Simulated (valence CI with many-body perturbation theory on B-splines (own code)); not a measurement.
# Level structure of Cm64+

Computed by configuration interaction combined with many-body perturbation theory (CI+MBPT): four valence electrons over a frozen Dirac-Fock core [Ar] 3d10, radial functions for each j: 11 s, 11 p, 10 d, 8 f, 5 g, 2 h, with the one-electron correlation potential Σ1 (screened to all orders), the two-electron term Σ2, the three-electron term Σ3, Breit, model QED; selected single and double excitations, second order for the rest, scaled by the run's own slope (own B-spline code, finite nucleus).

No measured spectrum was set against this ion. As an estimate, large intervals hold to a few tenths of a per cent, small ones and those within an open d or f shell to about a per cent. Among the levels kept, up to 560 cm⁻¹ of a level comes from second order outside the variational space, and about a tenth of that is noise between levels of different J, which matters for small intervals.

Levels 91 to 135 of 178, with energies above the lowest level, (4s^2 4p1/2^2) J=0. "Leading %" is the weight of the configuration and term that name the level; weights of strongly mixed levels are sums over their largest components and can fall short. In the jj column 3d3/2^4 stands for four electrons in 3d with j = 3/2.

```tsv
No.	Configuration	Term	J	E (× 10³ cm⁻¹)	Leading %	g	Leading jj
91	4s 4p 4d2	5G°	3	11359	25	0.985	4s 4p1/2 4d3/2^2 (96 %)
92	4s 4p 4d2	3P°	0	11471	47		4s 4p1/2 4d3/2^2 (93 %)
93	4p3 4d	3F°	4	11514	48	1.238	4p1/2^2 4p3/2 4d5/2 (93 %)
94	4s 4p 4d2	3D°	1	11536	27	0.935	4s 4p1/2 4d3/2^2 (98 %)
95	4s 4p 4d2	3D°	1	11546	28	0.935	4s 4p1/2 4d3/2^2 (95 %)
96	4p3 4d	3D°	2	11564	21	1.204	4p1/2^2 4p3/2 4d5/2 (66 %)
97	4s 4p 4d2	3D°	2	11587	14	1.158	4s 4p1/2 4d3/2^2 (67 %)
98	4s2 4d2	3F	4	11589	61	1.165	4s^2 4d5/2^2 (86 %)
99	4s2 4d2	1D	2	11604	46	1.181	4s^2 4d5/2^2 (93 %)
100	4p3 4d	3D°	3	11674	40	1.199	4p1/2^2 4p3/2 4d5/2 (89 %)
101	4s2 4d2	1S	0	11698	64		4s^2 4d5/2^2 (96 %)
102	4p3 4d	3D°	1	11723	30	1.066	4p1/2^2 4p3/2 4d5/2 (90 %)
103	4s 4p 4d2	5G°	3	11918	27	1.098	4s 4p1/2 4d3/2 4d5/2 (84 %)
104	4s 4p 4d2	5G°	4	11937	25	1.072	4s 4p1/2 4d3/2 4d5/2 (80 %)
105	4s 4p 4d2	5D°	2	11943	25	1.199	4s 4p1/2 4d3/2 4d5/2 (90 %)
106	4s 4p 4d2	5P°	1	11966	37	1.797	4s 4p1/2 4d3/2 4d5/2 (97 %)
107	4s 4p 4d2	3H°	5	12015	24	1.103	4s 4p1/2 4d3/2 4d5/2 (75 %)
108	4s 4p 4d2	3H°	4	12051	31	0.969	4s 4p1/2 4d3/2 4d5/2 (84 %)
109	4s 4p 4d2	3G°	3	12078	36	1.014	4s 4p1/2 4d3/2 4d5/2 (84 %)
110	4s 4p2 4f	5G°	2	12086	20	0.964	4s 4p1/2 4p3/2 4f5/2 (55 %)
111	4s 4p2 4f	5G°	3	12097	32	1.035	4s 4p1/2 4p3/2 4f5/2 (76 %)
112	4s 4p2 4f	5F°	1	12107	59	0.405	4s 4p1/2 4p3/2 4f5/2 (81 %)
113	4s 4p2 4f	5G°	4	12131	21	1.175	4s 4p1/2 4p3/2 4f5/2 (53 %)
114	4s 4p2 4f	5F°	2	12132	15	0.951	4s 4p1/2 4d3/2 4d5/2 (57 %)
115	4s 4p 4d2	3D°	1	12148	31	0.791	4s 4p1/2 4d3/2 4d5/2 (74 %)
116	4s 4p2 4f	3F°	3	12156	11	1.153	4s 4p1/2 4d3/2 4d5/2 (60 %)
117	4s 4p2 4f	3G°	4	12162	31	1.100	4s 4p1/2 4p3/2 4f5/2 (77 %)
118	4s 4p 4d2	3P°	0	12164	48		4s 4p1/2 4d3/2 4d5/2 (95 %)
119	4s 4p 4d2	5D°	2	12193	13	1.187	4s 4p1/2 4d3/2 4d5/2 (67 %)
120	4s 4p 4d2	3G°	3	12236	14	1.060	4s 4p1/2 4d3/2 4d5/2 (67 %)
121	4p4	3P	1	12250	94	1.466	4p1/2 4p3/2^3 (94 %)
122	4s 4p2 4f	3F°	2	12253	13	1.312	4s 4p1/2 4d3/2 4d5/2 (58 %)
123	4p4	1D	2	12257	60	1.147	4p1/2 4p3/2^3 (88 %)
124	4s 4p2 4f	5G°	5	12261	43	1.162	4s 4p1/2 4p3/2 4f5/2 (50 %)
125	4s 4p2 4f	3F°	3	12264	18	1.141	4s 4p1/2 4p3/2 4f5/2 (61 %)
126	4s 4p2 4f	5D°	4	12265	32	1.237	4s 4p1/2 4p3/2 4f7/2 (55 %)
127	4s 4p2 4f	5D°	1	12272	29	1.096	4s 4p1/2 4p3/2 4f5/2 (85 %)
128	4s 4p2 4f	3P°	0	12286	61		4s 4p1/2 4p3/2 4f5/2 (98 %)
129	4s 4p2 4f	5F°	5	12296	50	1.283	4s 4p1/2 4p3/2 4f7/2 (82 %)
130	4s 4p2 4f	3D°	2	12298	20	1.095	4s 4p1/2 4d3/2 4d5/2 (49 %)
131	4s 4p2 4f	3G°	3	12303	45	0.995	4s 4p1/2 4p3/2 4f5/2 (50 %)
132	4s 4p 4d2	1P°	1	12334	13	1.141	4s 4p1/2 4d3/2 4d5/2 (77 %)
133	4s 4p2 4f	3D°	3	12337	43	1.111	4s 4p1/2 4p3/2 4f7/2 (53 %)
134	4s 4p2 4f	3H°	4	12352	15	1.142	4s 4p1/2 4p3/2 4f5/2 (38 %)
135	4s 4p2 4f	1D°	2	12358	25	0.907	4s 4p1/2 4p3/2 4f5/2 (63 %)
```

Where two levels of one J and parity lie close, their mixing, g and order are uncertain.

Run time: the run behind this needed 86 s on one thread of AMD EPYC 9R45 (Zen 5). The host was shared, so the time is rough.
